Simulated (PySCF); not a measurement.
PySCF input file for CBr3, SMILES [C](Br)(Br)Br (connectivity only; charge and spin as stated), charge +1, multiplicity 1, PBE/def2-TZVP. The structure is a stationary point at TPSSh-D3(BJ)/def2-SVP. The spin state was assumed, not searched. The isomer is the one that the SMILES or the coordinates give; other isomers of the formula were not compared.

```python
import numpy as np
from pyscf import gto, scf, dft, lo
from pyscf.data import radii
from pyscf.prop.polarizability import rks as pol

mol = gto.M(
    atom='''
    Br   -1.81758693   -0.00000000   -0.00000000
    C    -0.00000000    0.00000000    0.00000000
    Br    0.90879347   -1.57407646   -0.00000000
    Br    0.90879346    1.57407646   -0.00000000
    ''',
    basis='def2-TZVP',
    charge=1,
    spin=0,
    symmetry=True,
    max_memory=1600,
    verbose=4,
)
mf = dft.RKS(mol, xc='pbe').density_fit(auxbasis='def2-universal-jkfit')
mf.grids.level = 3
mf.conv_tol = 1e-10
mf.max_cycle = 100
mf.kernel()
mf.analyze()

dm = mf.make_rdm1()
dma, dmb = (dm[0], dm[1]) if dm.ndim == 3 else (dm / 2, dm / 2)
S, Zs, sl = mol.intor('int1e_ovlp'), mol.atom_charges(), mol.aoslice_by_atom()[:, 2:]
def atom_sum(d, blocks=sl):
    return np.array([d[p0:p1].sum() for p0, p1 in blocks])
pop = {'Mulliken': (atom_sum(np.diag(dma @ S)), atom_sum(np.diag(dmb @ S)))}
for name, c in (('lowdin', lo.orth_ao(mol, 'lowdin', pre_orth_ao=None)), ('meta_lowdin', lo.orth_ao(mol, 'meta_lowdin'))):
    c = S @ c
    pop[name] = (atom_sum(np.diag(c.T @ dma @ c)), atom_sum(np.diag(c.T @ dmb @ c)))
orbo = mf.mo_coeff[:, mf.mo_occ > 0]
c = S @ lo.vec_lowdin(lo.iao.iao(mol, orbo), S)
ref = lo.iao.reference_mol(mol).aoslice_by_atom()[:, 2:]
pop['IAO'] = (atom_sum(np.diag(c.T @ dma @ c), ref), atom_sum(np.diag(c.T @ dmb @ c), ref))
for name, (a, b) in pop.items():
    print(name, 'charges', (Zs - a - b).round(4), 'spin', (a - b).round(4))
PS, RS = (dma + dmb) @ S, (dma - dmb) @ S
mayer = np.array([[(PS[a:b, c:d] * PS[c:d, a:b].T + RS[a:b, c:d] * RS[c:d, a:b].T).sum() for c, d in sl] for a, b in sl])
c = S @ lo.orth_ao(mol, 'lowdin', pre_orth_ao=None)
wa, wb = c.T @ dma @ c, c.T @ dmb @ c
wiberg = np.array([[2 * (wa[a:b, e:f]**2 + wb[a:b, e:f]**2).sum() for e, f in sl] for a, b in sl])
for i in range(mol.natm):
    for j in range(i):
        if max(mayer[i, j], wiberg[i, j]) > 0.1:
            print(f'bond order {mol.atom_symbol(j)}{j + 1}-{mol.atom_symbol(i)}{i + 1}: Mayer {mayer[i, j]:.3f}, Wiberg (Lowdin) {wiberg[i, j]:.3f}')
# multipoles about the centre of nuclear charge
Zn = np.array([gto.charge(mol.atom_pure_symbol(i)) for i in range(mol.natm)])
O = Zn @ mol.atom_coords() / Zn.sum()
R = mol.atom_coords() - O
with mol.with_common_orig(O):
    r, rr = mol.intor('int1e_r'), mol.intor('int1e_rr').reshape(3, 3, mol.nao, mol.nao)
dip = (Zs @ R - np.einsum('xij,ij->x', r, dma + dmb)) * 2.541746473
q2 = np.einsum('a,ax,ay->xy', Zs, R, R) - np.einsum('xyij,ij->xy', rr, dma + dmb)
quad = (1.5 * q2 - 0.5 * np.trace(q2) * np.eye(3)) * 1.3450342
print('dipole / D', dip.round(4), 'traceless quadrupole (Buckingham) / D A', quad.round(4))
# charges fitted to the electrostatic potential on shells of 1.4 to 2.0 van der Waals radii
rv = radii.VDW[Zn]
leb = dft.LebedevGrid.MakeAngularGrid(50)[:, :3]
pts = np.vstack([p for s in (1.4, 1.6, 1.8, 2.0) for i in range(mol.natm) for p in [mol.atom_coord(i) + s * rv[i] * leb]
                 for p in [p[(np.linalg.norm(p[:, None] - mol.atom_coords(), axis=2) >= s * rv - 1e-6).all(1)]]])
A = 1 / np.linalg.norm(pts[:, None] - mol.atom_coords(), axis=2)
V = A @ Zs - np.hstack([np.einsum('gij,ij->g', mol.intor('int1e_grids', grids=p), dma + dmb) for p in np.array_split(pts, 40)])
n = mol.natm
esp = np.linalg.solve(np.block([[A.T @ A, np.ones((n, 1))], [np.ones((1, n)), np.zeros((1, 1))]]), np.r_[A.T @ V, mol.charge])[:n]
print('ESP charges', esp.round(4))
p = pol.Polarizability(mf)
p.max_cycle_cphf = 60
try:
    alpha = p.polarizability()
except RuntimeError as err:
    print('polarisability failed:', err)
```

Program output:

```
PySCF version 2.14.0

[INPUT] verbose = 4
[INPUT] num. atoms = 4
[INPUT] num. electrons = 110
[INPUT] charge = 1
[INPUT] spin (= nelec alpha-beta = 2S) = 0
[INPUT] symmetry True subgroup None
[INPUT] Mole.unit = angstrom
[INPUT] Symbol           X                Y                Z      unit          X                Y                Z       unit  Magmom
[INPUT]  1 Br    -1.817586930000   0.000000000000   0.000000000000 AA   -3.434741505289   0.000000000000   0.000000000000 Bohr   0.0
[INPUT]  2 C      0.000000000000   0.000000000000   0.000000000000 AA    0.000000000000   0.000000000000   0.000000000000 Bohr   0.0
[INPUT]  3 Br     0.908793470000  -1.574076460000   0.000000000000 AA    1.717370762093  -2.974573408525   0.000000000000 Bohr   0.0
[INPUT]  4 Br     0.908793460000   1.574076460000   0.000000000000 AA    1.717370743196   2.974573408525   0.000000000000 Bohr   0.0

nuclear repulsion = 801.155554394674
point group symmetry = D3h, use subgroup C2v
symmetry origin: [1.28025718e-16 0.00000000e+00 0.00000000e+00]
symmetry axis x: [ 0.  1. -0.]
symmetry axis y: [0. 0. 1.]
symmetry axis z: [ 1. -0.  0.]
num. orbitals of irrep A1 = 67
num. orbitals of irrep A2 = 24
num. orbitals of irrep B1 = 50
num. orbitals of irrep B2 = 34
number of shells = 59
number of NR pGTOs = 355
number of NR cGTOs = 175
basis = def2-TZVP
ecp = {}


[settings echo left out]
init E= -7756.73671076924
HOMO (B1) = -0.269778398470807  LUMO (B2) = -0.154327826097042  gap/eV = 3.14157
cycle= 1 E= -7758.96797730251  delta_E= -2.23  |g|= 0.797  |ddm|= 2.32
HOMO (B1) = -0.507848738045531  LUMO (B2) = -0.465110619666098  gap/eV = 1.16296
cycle= 2 E= -7758.6409029574  delta_E= 0.327  |g|= 1.37  |ddm|=  1.2
HOMO (B1) = -0.475274268310486  LUMO (B2) = -0.35451422053213  gap/eV = 3.28605
cycle= 3 E= -7758.94848775041  delta_E= -0.308  |g|= 0.661  |ddm|= 1.08
HOMO (B1) = -0.467063429468395  LUMO (B2) = -0.382345535301796  gap/eV = 2.30529
[...]
MO #102 (A1 #42), energy= 1.03337551671244 occ= 0
MO #103 (B1 #30), energy= 1.0333771138743 occ= 0
MO #104 (A2 #13), energy= 1.05135688508081 occ= 0
MO #105 (B2 #20), energy= 1.05135755208308 occ= 0
MO #106 (A1 #43), energy= 1.07765582574805 occ= 0
MO #107 (B1 #31), energy= 1.07765732120602 occ= 0
MO #108 (A2 #14), energy= 1.08194410152398 occ= 0
MO #109 (B1 #32), energy= 1.11218190440563 occ= 0
MO #110 (A1 #44), energy= 1.11218504993136 occ= 0
MO #111 (B2 #21), energy= 1.16421474970756 occ= 0
MO #112 (A1 #45), energy= 1.18018236394388 occ= 0
MO #113 (A2 #15), energy= 1.20781639245969 occ= 0
MO #114 (B2 #22), energy= 1.20781808144288 occ= 0
MO #115 (A1 #46), energy= 1.21531805196877 occ= 0
MO #116 (B1 #33), energy= 1.21531922293182 occ= 0
MO #117 (B1 #34), energy= 1.21667214037426 occ= 0
MO #118 (B2 #23), energy= 1.22446767029722 occ= 0
MO #119 (A2 #16), energy= 1.24357494595933 occ= 0
MO #120 (B2 #24), energy= 1.24357569174733 occ= 0
MO #121 (A2 #17), energy= 1.24775838610546 occ= 0
MO #122 (B1 #35), energy= 1.28625403663856 occ= 0
MO #123 (A1 #47), energy= 1.28625905494724 occ= 0
MO #124 (B2 #25), energy= 1.32038104415282 occ= 0
MO #125 (A2 #18), energy= 1.32615255952093 occ= 0
MO #126 (B2 #26), energy= 1.32615365909296 occ= 0
MO #127 (B1 #36), energy= 1.34567442396648 occ= 0
MO #128 (A1 #48), energy= 1.34953388897611 occ= 0
MO #129 (A1 #49), energy= 1.35423224157537 occ= 0
MO #130 (B1 #37), energy= 1.35423335142645 occ= 0
MO #131 (B1 #38), energy= 1.39636565345228 occ= 0
MO #132 (A1 #50), energy= 1.39636688773901 occ= 0
MO #133 (A1 #51), energy= 1.5206382655673 occ= 0
MO #134 (B2 #27), energy= 1.54812835584679 occ= 0
MO #135 (B1 #39), energy= 1.55877210823702 occ= 0
MO #136 (B1 #40), energy= 1.62368552274771 occ= 0
MO #137 (A1 #52), energy= 1.62368635276757 occ= 0
MO #138 (A2 #19), energy= 1.63620520363161 occ= 0
MO #139 (B2 #28), energy= 1.63620707746827 occ= 0
MO #140 (B1 #41), energy= 1.89679597206725 occ= 0
MO #141 (A1 #53), energy= 1.89679637083145 occ= 0
MO #142 (A1 #54), energy= 2.14173421494776 occ= 0
MO #143 (A1 #55), energy= 2.20385236485525 occ= 0
MO #144 (B1 #42), energy= 2.20385538107687 occ= 0
MO #145 (A2 #20), energy= 2.63270483185616 occ= 0
MO #146 (B2 #29), energy= 2.6327056429654 occ= 0
MO #147 (B2 #30), energy= 2.78299039271635 occ= 0
MO #148 (A1 #56), energy= 2.84209693907479 occ= 0
MO #149 (A2 #21), energy= 2.94394873623187 occ= 0
MO #150 (B2 #31), energy= 2.94394935304034 occ= 0
MO #151 (B1 #43), energy= 3.02983428879824 occ= 0
MO #152 (B1 #44), energy= 3.04545833865015 occ= 0
MO #153 (A1 #57), energy= 3.04545892876347 occ= 0
MO #154 (A1 #58), energy= 3.17743678891808 occ= 0
MO #155 (B1 #45), energy= 3.17743940517892 occ= 0
MO #156 (A1 #59), energy= 3.53893690563751 occ= 0
MO #157 (A2 #22), energy= 3.62006680926191 occ= 0
MO #158 (B2 #32), energy= 3.62007629496417 occ= 0
MO #159 (A1 #60), energy= 3.62945385827458 occ= 0
MO #160 (A2 #23), energy= 3.67603899315202 occ= 0
MO #161 (B1 #46), energy= 3.69282465225707 occ= 0
MO #162 (A1 #61), energy= 3.69282525313153 occ= 0
MO #163 (B2 #33), energy= 3.79832583733751 occ= 0
MO #164 (A2 #24), energy= 3.79833369892917 occ= 0
MO #165 (B2 #34), energy= 3.84509900469103 occ= 0
MO #166 (B1 #47), energy= 3.8973008839192 occ= 0
MO #167 (A1 #62), energy= 3.89730231694394 occ= 0
MO #168 (B1 #48), energy= 3.93856651452353 occ= 0
MO #169 (A1 #63), energy= 4.161258682912 occ= 0
MO #170 (A1 #64), energy= 4.19139015287358 occ= 0
MO #171 (B1 #49), energy= 4.19139294042682 occ= 0
MO #172 (A1 #65), energy= 7.20693936090854 occ= 0
MO #173 (B1 #50), energy= 7.37369364982415 occ= 0
MO #174 (A1 #66), energy= 7.37369386934413 occ= 0
MO #175 (A1 #67), energy= 21.354506214266 occ= 0
 ** Mulliken pop on meta-lowdin orthogonal AOs  **
 ** Mulliken pop  **
pop of  0 Br 1s           1.99997
pop of  0 Br 2s           1.99923
pop of  0 Br 3s           1.99742
pop of  0 Br 4s           1.91133
pop of  0 Br 5s           0.00336
pop of  0 Br 6s           0.00186
pop of  0 Br 2px          1.99998
pop of  0 Br 2py          1.99998
pop of  0 Br 2pz          1.99998
pop of  0 Br 3px          1.99957
pop of  0 Br 3py          1.99977
pop of  0 Br 3pz          1.99970
pop of  0 Br 4px          1.06343
pop of  0 Br 4py          1.94011
pop of  0 Br 4pz          1.68101
pop of  0 Br 5px          0.00905
pop of  0 Br 5py          0.00405
pop of  0 Br 5pz          0.00410
pop of  0 Br 6px          0.00080
pop of  0 Br 6py          0.00019
pop of  0 Br 6pz          0.00019
pop of  0 Br 3dxy         1.99987
pop of  0 Br 3dyz         1.99990
pop of  0 Br 3dz^2        1.99989
pop of  0 Br 3dxz         1.99987
pop of  0 Br 3dx2-y2      1.99986
pop of  0 Br 4dxy         0.00342
pop of  0 Br 4dyz         0.00033
pop of  0 Br 4dz^2        0.00198
pop of  0 Br 4dxz         0.00452
pop of  0 Br 4dx2-y2      0.00527
pop of  0 Br 5dxy         0.00084
pop of  0 Br 5dyz         0.00004
pop of  0 Br 5dz^2        0.00007
pop of  0 Br 5dxz         0.00016
pop of  0 Br 5dx2-y2      0.00007
pop of  0 Br 6dxy         0.00001
pop of  0 Br 6dyz         0.00000
pop of  0 Br 6dz^2        0.00004
pop of  0 Br 6dxz         0.00001
pop of  0 Br 6dx2-y2      0.00008
pop of  0 Br 4f-3         0.00045
pop of  0 Br 4f-2         0.00004
pop of  0 Br 4f-1         0.00002
pop of  0 Br 4f+0         0.00015
pop of  0 Br 4f+1         0.00030
pop of  0 Br 4f+2         0.00035
pop of  0 Br 4f+3         0.00070
pop of  1 C 1s            1.99988
pop of  1 C 2s            1.17508
pop of  1 C 3s            0.00506
pop of  1 C 4s            0.00229
pop of  1 C 5s            0.00014
pop of  1 C 2px           0.97786
pop of  1 C 2py           0.97786
pop of  1 C 2pz           0.91884
pop of  1 C 3px           0.00405
pop of  1 C 3py           0.00405
pop of  1 C 3pz           0.00014
pop of  1 C 4px           0.00165
pop of  1 C 4py           0.00165
pop of  1 C 4pz           0.00110
pop of  1 C 3dxy          0.00658
pop of  1 C 3dyz          0.00376
pop of  1 C 3dz^2         0.00406
pop of  1 C 3dxz          0.00376
pop of  1 C 3dx2-y2       0.00658
pop of  1 C 4dxy          0.00004
pop of  1 C 4dyz          0.00010
pop of  1 C 4dz^2         0.00039
pop of  1 C 4dxz          0.00010
pop of  1 C 4dx2-y2       0.00004
pop of  1 C 4f-3          0.00019
pop of  1 C 4f-2          0.00006
pop of  1 C 4f-1          0.00095
pop of  1 C 4f+0          0.00101
pop of  1 C 4f+1          0.00095
pop of  1 C 4f+2          0.00006
pop of  1 C 4f+3          0.00170
pop of  2 Br 1s           1.99997
pop of  2 Br 2s           1.99923
pop of  2 Br 3s           1.99742
pop of  2 Br 4s           1.91133
pop of  2 Br 5s           0.00336
pop of  2 Br 6s           0.00186
pop of  2 Br 2px          1.99998
pop of  2 Br 2py          1.99998
pop of  2 Br 2pz          1.99998
pop of  2 Br 3px          1.99972
pop of  2 Br 3py          1.99962
pop of  2 Br 3pz          1.99970
pop of  2 Br 4px          1.72094
pop of  2 Br 4py          1.28261
pop of  2 Br 4pz          1.68102
pop of  2 Br 5px          0.00530
pop of  2 Br 5py          0.00780
pop of  2 Br 5pz          0.00410
pop of  2 Br 6px          0.00035
pop of  2 Br 6py          0.00065
pop of  2 Br 6pz          0.00019
pop of  2 Br 3dxy         1.99986
pop of  2 Br 3dyz         1.99988
pop of  2 Br 3dz^2        1.99989
pop of  2 Br 3dxz         1.99989
pop of  2 Br 3dx2-y2      1.99987
pop of  2 Br 4dxy         0.00481
pop of  2 Br 4dyz         0.00347
pop of  2 Br 4dz^2        0.00198
pop of  2 Br 4dxz         0.00138
pop of  2 Br 4dx2-y2      0.00388
pop of  2 Br 5dxy         0.00026
pop of  2 Br 5dyz         0.00013
pop of  2 Br 5dz^2        0.00007
pop of  2 Br 5dxz         0.00007
pop of  2 Br 5dx2-y2      0.00065
pop of  2 Br 6dxy         0.00006
pop of  2 Br 6dyz         0.00001
pop of  2 Br 6dz^2        0.00004
pop of  2 Br 6dxz         0.00001
pop of  2 Br 6dx2-y2      0.00003
pop of  2 Br 4f-3         0.00045
pop of  2 Br 4f-2         0.00027
pop of  2 Br 4f-1         0.00023
pop of  2 Br 4f+0         0.00015
pop of  2 Br 4f+1         0.00009
pop of  2 Br 4f+2         0.00012
pop of  2 Br 4f+3         0.00070
pop of  3 Br 1s           1.99997
pop of  3 Br 2s           1.99923
pop of  3 Br 3s           1.99742
pop of  3 Br 4s           1.91133
pop of  3 Br 5s           0.00336
pop of  3 Br 6s           0.00186
pop of  3 Br 2px          1.99998
pop of  3 Br 2py          1.99998
pop of  3 Br 2pz          1.99998
pop of  3 Br 3px          1.99972
pop of  3 Br 3py          1.99962
pop of  3 Br 3pz          1.99970
pop of  3 Br 4px          1.72094
pop of  3 Br 4py          1.28261
pop of  3 Br 4pz          1.68102
pop of  3 Br 5px          0.00530
pop of  3 Br 5py          0.00780
pop of  3 Br 5pz          0.00410
pop of  3 Br 6px          0.00035
pop of  3 Br 6py          0.00065
pop of  3 Br 6pz          0.00019
pop of  3 Br 3dxy         1.99986
pop of  3 Br 3dyz         1.99988
pop of  3 Br 3dz^2        1.99989
pop of  3 Br 3dxz         1.99989
pop of  3 Br 3dx2-y2      1.99987
pop of  3 Br 4dxy         0.00481
pop of  3 Br 4dyz         0.00347
pop of  3 Br 4dz^2        0.00198
pop of  3 Br 4dxz         0.00138
pop of  3 Br 4dx2-y2      0.00388
pop of  3 Br 5dxy         0.00026
pop of  3 Br 5dyz         0.00013
pop of  3 Br 5dz^2        0.00007
pop of  3 Br 5dxz         0.00007
pop of  3 Br 5dx2-y2      0.00065
pop of  3 Br 6dxy         0.00006
pop of  3 Br 6dyz         0.00001
pop of  3 Br 6dz^2        0.00004
pop of  3 Br 6dxz         0.00001
pop of  3 Br 6dx2-y2      0.00003
pop of  3 Br 4f-3         0.00045
pop of  3 Br 4f-2         0.00027
pop of  3 Br 4f-1         0.00023
pop of  3 Br 4f+0         0.00015
pop of  3 Br 4f+1         0.00009
pop of  3 Br 4f+2         0.00012
pop of  3 Br 4f+3         0.00070
 [note: PySCF takes these on meta-Lowdin orbitals]
 ** Mulliken atomic charges  **
charge of    0Br =      0.36667
charge of    1C =     -0.09999
charge of    2Br =      0.36666
charge of    3Br =      0.36666

WARN: System has nonzero charge 1; the dipole moment is origin-dependent.
Location of origin: [0. 0. 0.]

Dipole moment(X, Y, Z, Debye): -0.00019, -0.00000, -0.00000
Mulliken charges [ 0.3404 -0.0212  0.3404  0.3404] spin [0. 0. 0. 0.]
lowdin charges [ 0.6752 -1.0256  0.6752  0.6752] spin [0. 0. 0. 0.]
meta_lowdin charges [ 0.3667 -0.1     0.3667  0.3667] spin [0. 0. 0. 0.]
IAO charges [ 0.4135 -0.2404  0.4135  0.4135] spin [0. 0. 0. 0.]
bond order Br1-C2: Mayer 1.394, Wiberg (Lowdin) 2.007
bond order Br1-Br3: Mayer 0.156, Wiberg (Lowdin) 0.274
bond order C2-Br3: Mayer 1.394, Wiberg (Lowdin) 2.007
bond order Br1-Br4: Mayer 0.156, Wiberg (Lowdin) 0.274
bond order C2-Br4: Mayer 1.394, Wiberg (Lowdin) 2.007
bond order Br3-Br4: Mayer 0.156, Wiberg (Lowdin) 0.274
dipole / D [-0.0002 -0.     -0.    ] traceless quadrupole (Buckingham) / D A [[  5.5076  -0.      -0.    ]
 [ -0.       5.5072  -0.    ]
 [ -0.      -0.     -11.0148]]
ESP charges [ 0.436  -0.3003  0.4321  0.4321]
Isotropic polarizability 70.2586681152
Polarizability anisotropy 44.27911209
```

Self-consistency was reached.

Cost: roughly 80 core-seconds.
